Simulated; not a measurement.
Species: the actinium ion Ac2+. Configuration: [Rn] 7s1.

Method: non-relativistic Kohn-Sham, PBEsol, spin-polarised, spherical densities, point nucleus; open shells are filled with parallel spins first (spin-orbit coupling, left out, can overturn this in heavy ions); relativity is left out, which matters for an element this heavy; computed with a radial shooting solver on a logarithmic mesh with Libxc functionals.

Energy parts (eV):
| part | energy |
|---|---|
| total | -645466.38 |
| kinetic | 645319.80 |
| electron-nucleus | -1530522.15 |
| Hartree | 250808.54 |
| exchange-correlation | -11072.57 |

Orbitals (lengths in bohr, moments of r in powers of bohr):
| orbital | occ. | eigenvalue (eV) | <r^2> | <1/r> |
|---|---|---|---|---|
| 1s up | 1 | -93738.50 | 0.0003860 | 88.43 |
| 1s down | 1 | -93738.49 | 0.0003860 | 88.43 |
| 2s up | 1 | -16144.35 | 0.005944 | 20.93 |
| 2s down | 1 | -16144.35 | 0.005944 | 20.93 |
| 2p up | 3 | -15601.04 | 0.004368 | 20.98 |
| 2p down | 3 | -15601.04 | 0.004368 | 20.98 |
| 3s up | 1 | -4023.825 | 0.03603 | 8.213 |
| 3s down | 1 | -4023.820 | 0.03603 | 8.213 |
| 3p up | 3 | -3760.016 | 0.03293 | 8.176 |
| 3p down | 3 | -3760.011 | 0.03293 | 8.176 |
| 3d up | 5 | -3266.854 | 0.02500 | 8.123 |
| 3d down | 5 | -3266.849 | 0.02500 | 8.123 |
| 4s up | 1 | -998.7824 | 0.1644 | 3.688 |
| 4s down | 1 | -998.7743 | 0.1644 | 3.688 |
| 4p up | 3 | -878.7965 | 0.1657 | 3.610 |
| 4p down | 3 | -878.7881 | 0.1657 | 3.610 |
| 4d up | 5 | -655.5705 | 0.1664 | 3.453 |
| 4d down | 5 | -655.5620 | 0.1664 | 3.453 |
| 4f up | 7 | -348.0092 | 0.1622 | 3.198 |
| 4f down | 7 | -348.0006 | 0.1622 | 3.199 |
| 5s up | 1 | -224.0684 | 0.7185 | 1.680 |
| 5s down | 1 | -224.0485 | 0.7185 | 1.681 |
| 5p up | 3 | -179.1452 | 0.7931 | 1.589 |
| 5p down | 3 | -179.1228 | 0.7930 | 1.589 |
| 5d up | 5 | -101.7057 | 1.027 | 1.381 |
| 5d down | 5 | -101.6742 | 1.026 | 1.381 |
| 6s up | 1 | -46.2220 | 3.546 | 0.7218 |
| 6s down | 1 | -46.1276 | 3.529 | 0.7229 |
| 6p up | 3 | -33.7442 | 4.466 | 0.6405 |
| 6p down | 3 | -33.6020 | 4.418 | 0.6432 |
| 6d up | 0 | -16.1271 | 8.650 | 0.4583 |
| 6d down | 0 | -15.7005 | 8.283 | 0.4679 |
| 7s up | 1 | -13.7125 | 17.92 | 0.3118 |
| 7s down | 0 | -12.8063 | 17.40 | 0.3173 |
| 7p up | 0 | -10.6297 | 23.69 | 0.2716 |

The highest occupied level is 7s up at -13.712 eV. The configuration is held as typed, so some empty levels lie below it. The electron density at the nucleus is 5.08e+05 e/bohr^3. For comparison, the ionisation energy in NIST's Atomic Spectra Database is 17.44 eV (semi-empirical). In exact Kohn-Sham theory the highest level is minus the ionisation energy, but local and semilocal functionals leave it too shallow, through self-interaction and a potential that decays too fast; potentials with the right tail come closer. Summed over all electrons, <r^2> = 73.92 bohr^2, which gives a Langevin (diamagnetic) susceptibility term of -58.5 x 10^-6 cm^3/mol. Spin moment in Bohr magnetons: 1.

Timing: the run behind this took 0.25 s on one thread (processor not recorded).
